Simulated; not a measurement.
Initial-state core-level shifts of the nobelium ion No+ when its valence configuration changes from [Rn] 5f14 7s1. Calculated with a radial shooting solver on a logarithmic mesh with Libxc functionals: Dirac Kohn-Sham, PBEsol, spin-unpolarised, spherical densities, point nucleus; open shells fill j = l - 1/2 first. Shifts are changes of the shell-averaged eigenvalues in eV (positive: less bound).

valence                2p       4s       5s       5p
5f13 7s2           -7.010   -7.328   -7.289   -7.204
5f14 7p1           -1.252   -1.245   -1.248   -1.252
5f14 7s0.5 7p0.5   -0.631   -0.628   -0.629   -0.631
5f13 7s1 7p1       -8.205   -8.521   -8.483   -8.399
5f12 6d2 7s1      -11.305  -12.049  -11.885  -11.659
5f11 6d2 7s2      -19.075  -20.224  -19.882  -19.498
5f13.5 7s1.5       -3.400   -3.554   -3.543   -3.505
5f13.5 7s1 7p0.5   -4.018   -4.170   -4.159   -4.123
5f13 6d1 7s1       -5.553   -5.899   -5.848   -5.752

Run times: 10 timed runs behind this took 0.23 to 0.28 s of wall time each (median 0.24 s), on one thread (processor not recorded).
